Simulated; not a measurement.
The structure below was handed to an optimiser as a first guess. C3H10Ge (intended: SMILES C[CH](C)[GeH3]), flat 2D drawing with 0.05 A of noise.

```xyz
14

C      0.0662     1.2292     0.0661
C      0.0800    -0.3837    -0.0416
C      1.6038    -0.6749    -0.0082
Ge    -1.6003    -0.4660    -0.0446
H      1.1656     1.3103     0.0449
H     -0.9955     1.4137    -0.0100
H      0.1112     2.2899     0.0926
H     -0.0388    -1.6000    -0.0123
H      1.8293     0.5756     0.0425
H      1.6748    -1.6468    -0.0757
H      2.7637    -0.4935     0.0039
H     -1.6531    -2.1166    -0.0142
H     -1.8065     1.0440    -0.0432
H     -3.2004    -0.4812    -0.0002
```
Charge 0, spin multiplicity 1.

Q: What does the optimisation end at, by PBE0/def2-TZVP, restricted as run?

A: After 32 energy evaluations the energy has fallen by 481.3 kcal/mol and the intended bonds are there. The end point (Cs): minimum.

Final geometry:
Bonds (Å): C1–C2 1.523, C1–H5 1.094, C1–H6 1.093, C1–H7 1.095, C2–C3 1.523, C2–Ge4 1.971, C2–H8 1.096, C3–H9 1.094, C3–H10 1.093, C3–H11 1.095, Ge4–H12 1.541, Ge4–H13 1.541, Ge4–H14 1.542; angles (°): C2–C1–H5 111.2, C2–C1–H6 112.2, C2–C1–H7 110.8, H5–C1–H6 107.6, H5–C1–H7 107.2, H6–C1–H7 107.6, C1–C2–C3 111.7, C1–C2–Ge4 110.9, C1–C2–H8 108.7, C3–C2–Ge4 110.9, C3–C2–H8 108.7, Ge4–C2–H8 105.5, C2–C3–H9 111.2, C2–C3–H10 112.1, C2–C3–H11 110.8, H9–C3–H10 107.6, H9–C3–H11 107.2, H10–C3–H11 107.6, C2–Ge4–H12 110.7, C2–Ge4–H13 110.7, C2–Ge4–H14 109.6, H12–Ge4–H13 108.7, H12–Ge4–H14 108.5, H13–Ge4–H14 108.5.

The multiplicity was held at 1; other spin states were not compared, and one may lie lower. Bonds are judged by distance (1.2 times the sum of covalent radii, 1.32 for bridging hydrogen, 1.5 where pieces are held stiffly; atoms across a flat four-ring of two O, N, S or halogen bridges, and doubly bridged s-block atoms, are not joined).
